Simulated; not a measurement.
Reactions of BrH₃OSi₂ (`[SiH3]O[Si]Br`).

Calculated with an electronic-structure code (gas phase, PBE0-D4/def2-TZVP geometries, no zero-point term in ΔE). CCSD(T)/CBS adds triple-zeta CCSD(T) − MP2 to the extrapolated MP2 energy (def2 sets, frozen cores). This one scheme is used for every species. Functionals use def2-TZVPP. B3LYP here is the variant with VWN-RPA as its local correlation; programs differ in this. For Br outer-core shells are correlated without core-valence functions, which leaves a few kJ/mol of doubt a bond. Scalar relativity is left out up to krypton. Each species was taken in one conformer, which may not be the lowest.

| reaction | CCSD(T)/CBS(def2) (kJ/mol) |
| --- | --- |
| `[SiH3]O[Si]Br` + `C=NC` → `C=NC[SiH3]` + `O[Si]Br` | 108 |
| `[SiH3]O[Si]Br` + `C=C[SiH2]O` → `C=C[SiH2]O[SiH3]` + `O[Si]Br` | -8 |
| `[SiH3]O[Si]Br` + `[SH][AlH][SH]` → `[SiH3]O[Si]S` + `[SH][AlH][Br]` | ? |
| `[SiH3]O[Si]Br` + `N[SiH2]F` → `F[SiH2]N[SiH3]` + `O[Si]Br` | 46 |
| `[SiH3]O[Si]Br` + `OBS` → `OBS[SiH3]` + `O[Si]Br` | 47 |
| `[SiH3]O[Si]Br` + `C[SiH2]C(O)F` → `O[Si]O[SiH3]` + `C[SiH2]C(F)Br` | -14 |
| `[SiH3]O[Si]Br` + NH₃ → `N[Si]Br` + silanol | ? |
| `[SiH3]O[Si]Br` + H₂S → `S[Si]Br` + silanol | 53 |
| `[SiH3]O[Si]Br` + `N[SiH2]O[SiH3]` → `[SiH3]N[SiH2]O[SiH3]` + `O[Si]Br` | 43 |
| `[SiH3]O[Si]Br` + `CB(N)S` → `S[Si]Br` + `CB(N)O[SiH3]` | ? |

**Question.** Fill in the missing values. (An estimate is asked.)

**Answer.** The calculation gave: `[SiH3]O[Si]Br` + `[SH][AlH][SH]` → `[SiH3]O[Si]S` + `[SH][AlH][Br]`: -3.2 kJ/mol; `[SiH3]O[Si]Br` + NH₃ → `N[Si]Br` + silanol: +45.4 kJ/mol; `[SiH3]O[Si]Br` + `CB(N)S` → `S[Si]Br` + `CB(N)O[SiH3]`: -3.6 kJ/mol.

Largest T1 diagnostic: 0.015, for `[SiH3]O[Si]S`.

Wall times of runs on species here (3 to 14 atoms): PBE0-D4/def2-TZVPP single point (25 runs), 0.25 to 9.6 s each on 2 to 4 threads, plus one NVIDIA H100 GPU for one of the runs; PBE0-D4/def2-TZVP vibrational analysis (22 runs), 2.9 s to 4 min each on 2 to 4 threads, plus one NVIDIA H100 GPU for one of the runs. They ran on various AMD EPYC and Arm Neoverse processors (where recorded). Some hosts and some GPUs were shared with other jobs. The program was a development build.
